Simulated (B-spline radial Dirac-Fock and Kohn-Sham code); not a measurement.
**Auger decay of the N4 hole in Th⁺**

System: Th⁺ in the configuration 1s2 2s2 2p6 3s2 3p6 3d10 4s2 4p6 4d10 4f14 5s2 5p6 5d10 6s2 6p6 6d1 7s2, inside a Watson sphere of charge -1 and radius 2.4 Å (a model of the Madelung potential; inside it an electron's potential energy is raised by 6.0 eV).

The computed values come from an atomic code on a B-spline grid: one-electron (LDA, Dirac) transition rates at Dirac-Fock energies. Kinetic energies are configuration averages from the vacuum level; the two-hole energies are estimated from single-hole states.

| transition | kinetic energy (eV) | width (meV) | share (%) |
| --- | --- | --- | --- |
| N4-N6O1 | 39.49 | 752 | 12.5 |
| N4-N7O1 | 48.76 | 57.8 | 1.0 |
| N4-N6O2 | 103.2 | 652 | 10.8 |
| N4-N7O2 | 112.2 | 106 | 1.8 |
| N4-N6O3 | 151.1 | 821 | 13.6 |
| N4-N7O3 | 160.4 | 52.5 | 0.9 |
| N4-N6O4 | 248.5 | 793 | 13.2 |
| N4-N6O5 | 255.6 | 831 | 13.8 |
| N4-N7O4 | 257.5 | 858 | 14.2 |
| N4-N7O5 | 265.0 | 36.6 | 0.6 |
| N4-O1O4 | 296.7 | 77.0 | 1.3 |
| N4-N6P1 | 304.4 | 150 | 2.5 |
| N4-N6P2 | 326.0 | 113 | 1.9 |
| N4-N6P3 | 335.3 | 132 | 2.2 |
| N4-O2O4 | 361.3 | 51.3 | 0.9 |
| N4-N6Q1 | 361.5 | 26.4 | 0.4 |
| N4-O3O4 | 406.2 | 108 | 1.8 |
| N4-O4O4 | 502.1 | 67.3 | 1.1 |
| N4-O4O5 | 508.9 | 133 | 2.2 |
| N4-O4P3 | 586.1 | 18.4 | 0.3 |

Coster-Kronig rates are the weakest part of this model and often come out 1.5 to 2.5 times too large. The listed channels hold 97 % of the non-radiative rate. Summed by principal shells, of 6.03 eV in all: NNO 82.3 %, NOO 8.7 %, NNP 7.5 %, NOP 1.0 %, NNQ 0.5 %.
